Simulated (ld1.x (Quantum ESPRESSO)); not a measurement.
**Plane-wave convergence, PAW potential for manganese (Mn)**

```json
{
  "Element": "Mn",
  "Generator": "ld1.x (Quantum ESPRESSO) 7.5",
  "Type": "PAW",
  "Functional": "PBE",
  "Relativity": "scalar-relativistic",
  "Frozen core": "[Ne]",
  "Valence charge": "15",
  "Reference configuration": "3s2 3p6 3d6 4s1 4p0",
  "Partial waves": "3s (bound): rcut 1.35, rcutus 1.60 bohr; 4s (bound): rcut 1.35, rcutus 1.60 bohr; 3p (bound): rcut 1.25, rcutus 1.45 bohr; 4p (bound, empty): rcut 1.25, rcutus 1.45 bohr; 3d (bound): rcut 1.50, rcutus 1.95 bohr; 3d channel at 1.15 Ry: rcut 1.50, rcutus 1.95 bohr",
  "Local potential": "all-electron potential smoothed inside 1.85 bohr (lloc = -2)",
  "Core correction": "a·sin(br)/r model core inside 1.00 bohr",
  "Augmentation charge": "PSQ, radius 1.40 bohr"
}
```

The pseudo-atom Hamiltonian at the reference potential is diagonalised in spherical Bessel functions j_l(qr) that vanish at 20 bohr, with q² up to the cutoff. All-electron valence levels (Ry): 3s -5.9986, 4s -0.3038, 3p -3.7097, 4p -0.0681, 3d -0.2480.

Task: How do the lowest levels (Ry) of each channel move with the cutoff, and are there ghosts?

Result:

| cutoff (Ry) | s #1 | s #2 | s #3 | p #1 | p #2 | d #1 | f #1 | Σ f·Δε (mRy) |
| --- | --- | --- | --- | --- | --- | --- | --- | --- |
| 8 | -5.7824 | -0.2204 | 0.0166 | -2.5289 | -0.0305 | -0.0096 | 0.1073 | 9031.7 |
| 15 | -5.9757 | -0.2505 | 0.0124 | -3.4744 | -0.0488 | -0.2034 | 0.1073 | 1779.3 |
| 25 | -5.9980 | -0.2827 | 0.0083 | -3.6823 | -0.0561 | -0.2460 | 0.1073 | 200.0 |
| 45 | -5.9986 | -0.3036 | 0.0057 | -3.7089 | -0.0655 | -0.2480 | 0.1073 | 5.7 |
| 60 | -5.9986 | -0.3038 | 0.0057 | -3.7094 | -0.0679 | -0.2480 | 0.1073 | 2.2 |
| 90 | -5.9987 | -0.3039 | 0.0057 | -3.7096 | -0.0681 | -0.2481 | 0.1073 | 0.5 |
| 400 | -5.9987 | -0.3039 | 0.0057 | -3.7097 | -0.0681 | -0.2481 | 0.1073 | 0.0 |

Result: no extra level below or beside the all-electron valence levels (s, p, d, f tested); 10 mRy is reached at 40 Ry and 1 mRy at 70 Ry.

Test run stopped at test 2 of 7 (negative rho).

Run time: the run behind this took 1.5 s on one thread (processor not recorded).
